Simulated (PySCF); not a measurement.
A side-by-side comparison of computed properties.

First species: C₂H₁₀N₂Si.
SMILES: `C[SiH](C)NN`

Second species: C₈H₅FO.
SMILES: `Fc1cccc2cocc12`

Levels: CAM-B3LYP/def2-SVPD for dipole moment, HOMO energy, LUMO energy, HOMO–LUMO gap, static isotropic polarisability and electronic spatial extent ⟨r²⟩ about the centre of nuclear charge; TDDFT CAM-B3LYP/def2-SVPD for lowest singlet excitation; TDA CAM-B3LYP/def2-SVPD for lowest triplet excitation (Tamm–Dancoff); GFN2-xTB for rotational constant A and rotational constant C. Geometries: GFN2-xTB. Each structure is a single optimised conformer of the isolated species, non-relativistic unless stated; the electronic structure was computed with PySCF and density fitting.

The conformers computed, where there is a choice (atom-mapped SMILES and torsion angles):
- `[CH3:1][SiH:2]([CH3:3])[NH:4][NH2:5]`: C1–Si2–N4–N5 176°, H–N5–N4–Si2 -67°, H–N5–N4–Si2 49°

Task: Which of the two has the higher rotational constant A, and by how much?

Result: The first: 5.130 GHz against 2.230 GHz, a difference of 2.900 GHz.

Task: Which of the two has the higher HOMO energy, and by how much?

Result: The second: -7.09 eV against -8.18 eV, a difference of 1.09 eV.

Task: Which has the higher dipole moment?

Result: The second: 1.61 D against 0.99 D, a difference of 0.62 D.

Task: Which of the two has the higher LUMO energy, and by how much?

Result: The first: 1.22 eV against -0.49 eV, a difference of 1.71 eV.

Task: Which has the higher T1 energy?

Result: The first: 5.94 eV against 2.33 eV, a difference of 3.61 eV.

Task: Which has the higher HOMO–LUMO gap?

Result: The first: 9.40 eV against 6.60 eV, a difference of 2.80 eV.

Task: Which of the two has the higher rotational constant C, and by how much?

Result: The first: 2.005 GHz against 0.881 GHz, a difference of 1.124 GHz.

Task: Which of the two has the higher static isotropic polarisability, and by how much?

Result: The second: 93.8 au against 69.0 au, a difference of 24.8 au.

On the first: S1 lies 3.21 eV below the HOMO–LUMO gap; its leading configuration is HOMO→LUMO, weight 0.65. The dipole equals about 3.3 × 10⁻³⁰ C·m (1 D = 3.33564 × 10⁻³⁰ C·m).

On the second: The dipole matches unit charges of opposite sign 0.34 Å apart (1 e·Å = 4.8032 D). S1 lies 2.59 eV below the HOMO–LUMO gap; its leading configuration is HOMO→LUMO, weight 0.98.

Time and hardware: of two timed runs behind this (TDDFT CAM-B3LYP/def2-SVPD; inputs of 15 atoms), the shorter needed 34 s of wall time and the longer 70 s, on one thread of Arm Neoverse V1. The hosts were shared with other jobs.
